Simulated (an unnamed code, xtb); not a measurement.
Two isomers of CH3F3SSn

We compare X, `[F][Sn]([F])([F])[CH2]S`, a singlet, with Y, `FC[S][SnH]([F])[F]`, a singlet. Both are isolated molecules in the gas phase, relaxed with PBE0-D4/def2-SVP; the shapes shown needn't be the lowest conformers.

X (Å):

```yaml
atoms:
  - { symbol: C, position_ang: [-0.6952, -0.6284, 0.9380] }
  - { symbol: F, position_ang: [1.2101, -1.4921, 3.6746] }
  - { symbol: F, position_ang: [2.5745, -0.3916, 1.1653] }
  - { symbol: F, position_ang: [1.0678, 1.4784, 3.0448] }
  - { symbol: S, position_ang: [-0.3548, -2.0019, -0.1867] }
  - { symbol: Sn, position_ang: [0.9729, -0.2581, 2.2243] }
  - { symbol: H, position_ang: [-0.9530, 0.3078, 0.4222] }
  - { symbol: H, position_ang: [-1.5431, -0.9242, 1.5718] }
  - { symbol: H, position_ang: [0.7587, -1.4789, -0.7461] }
```

Y (Å):

```xyz
9

C     0.8719    0.8859    0.4370
F     1.2652    0.8310    1.7452
F     1.2572   -3.7294   -0.2794
F    -0.5714   -1.8373    1.2904
S     1.8231   -0.2901   -0.5785
Sn    1.2801   -2.1542    0.8320
H     1.0794    1.8862    0.0263
H    -0.2015    0.6549    0.3857
H     2.1495   -2.5340    2.2402
```

**Question.** Estimate which is lower in electronic energy at CCSD(T)/def2-SVP + ΔMP2/def2-TZVPP, and by roughly how much.

**Answer.** The CCSD(T)/def2-SVP + ΔMP2/def2-TZVPP calculation puts structure X lower, by 14.5 kcal/mol.

How the difference moves with the method:

```json
{"level": "PBE0-D4/def2-SVP", "geometry": "PBE0-D4/def2-SVP", "E(Y) − E(X) (kcal/mol)": "+7.9", "departure from the last row (kcal/mol)": "−6.6", "job, with rough time for the two": "optimisation, 52 s"}
{"level": "HF/def2-SVP", "geometry": "PBE0-D4/def2-SVP", "E(Y) − E(X) (kcal/mol)": "+7.9", "departure from the last row (kcal/mol)": "−6.6", "job, with rough time for the two": "part of the CCSD(T) run"}
{"level": "MP2/def2-SVP", "geometry": "PBE0-D4/def2-SVP", "E(Y) − E(X) (kcal/mol)": "+14.9", "departure from the last row (kcal/mol)": "+0.5", "job, with rough time for the two": "part of the CCSD(T) run"}
{"level": "CCSD(T)/def2-SVP", "geometry": "PBE0-D4/def2-SVP", "E(Y) − E(X) (kcal/mol)": "+12.2", "departure from the last row (kcal/mol)": "−2.2", "job, with rough time for the two": "single point"}
{"level": "CCSD(T)/def2-SVP + ΔMP2/def2-TZVPP", "geometry": "PBE0-D4/def2-SVP", "E(Y) − E(X) (kcal/mol)": "+14.5", "departure from the last row (kcal/mol)": "", "job, with rough time for the two": "single point, 51 s"}
```

As drawn, Y has 1 C–F, 1 S–Sn, 1 Sn–H in place of 1 F–Sn, 1 C–Sn, 1 S–H.

None of the levels shown reverses the order. The largest departure from CCSD(T)/def2-SVP + ΔMP2/def2-TZVPP is that of PBE0-D4/def2-SVP, 6.6 kcal/mol. Levels run at GFN2-xTB geometries aren't shown. The last row adds to CCSD(T) the change of the MP2 difference between the two basis sets, here +2.2 kcal/mol.

With thermal terms from frequencies at re-optimised GFN2-xTB minima (ideal gas, soft modes damped towards free rotors, one conformer each, 298.15 K, 1 atm): on the last row, ΔE + ΔZPE = +13.8, ΔH = +13.5, ΔG = +14.2 kcal/mol.

The correlated steps freeze 13 core orbitals; the filled d shell of Sn is correlated, in a basis made for valence electrons. Atoms past krypton carry core potentials in the def2 sets and no spin–orbit term is included. Programs: unnamed code, xtb 6.7.1; the last row on 2 threads of AMD EPYC 9B14 (Zen 4) on a shared host.

Wall times with 9 atoms in the input: unnamed code (9 runs), 0.52 to 33 s each. They ran on 2 threads of AMD EPYC 9B14 (Zen 4). Each time covers all that its run computed. The machines were shared with other jobs. The unnamed code was a development build.
